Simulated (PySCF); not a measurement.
An equivalent PySCF input for Po(2+) (polonium, charge +2), [Xe] 4f14 5d10 6s2 6p2, high-spin 3P determinant, with scalar relativity through the core potential:

```python
from pyscf import gto, scf, dft, mp, cc
import basis_set_exchange as bse
txt = bse.get_basis("aug-cc-pVDZ-PP", elements=["Po"], fmt="nwchem", header=False)
cut = txt.index("\nECP")
mol = gto.M(atom="Po 0 0 0", charge=2, spin=2, symmetry="D2h",
            basis=gto.basis.parse(txt[:cut]),
            ecp={"Po": gto.basis.parse_ecp(txt[cut:])})
mf = dft.UKS(mol, xc="TPSSH")
mf.irrep_nelec = {'Ag': (4, 4), 'B1g': (1, 1), 'B2g': (1, 1), 'B3g': (1, 1), 'B1u': (2, 1), 'B2u': (2, 1), 'B3u': (1, 1)}
mf.kernel()
```

It reaches the same state as the run whose output follows, with an energy that differs only through the grid. The run itself started from symmetry-adapted Hartree-Fock orbitals and held the occupation by maximum overlap, on a logarithmic radial grid, so the iterations belong to that start.

```
SCF conv_tol = 1e-09
number electrons alpha = 12  beta = 10
XC functionals = TPSSH
    V. N. Staroverov, G. E. Scuseria, J. Tao, and J. P. Perdew.,  J. Chem. Phys. 119, 12129 (2003)
cycle= 1 E= -236.752560881769  delta_E= -0.00498  |g|= 0.0036  |ddm|= 0.357
cycle= 2 E= -236.7525684049  delta_E= -7.52e-06  |g|= 0.000222  |ddm|= 0.013
cycle= 3 E= -236.752568442547  delta_E= -3.76e-08  |g|= 4.19e-05  |ddm|= 0.00079
cycle= 4 E= -236.75256844319  delta_E= -6.43e-10  |g|= 9.65e-06  |ddm|= 0.000148
converged SCF energy = -236.75256844319  <S^2> = 2.0015305  2S+1 = 3.0010202
```

Energies and moments cover only the electrons outside the core potential. Spin-orbit coupling is strong in this species (close to jj coupling), so the high-spin LS determinant is a model state, not a physical level.
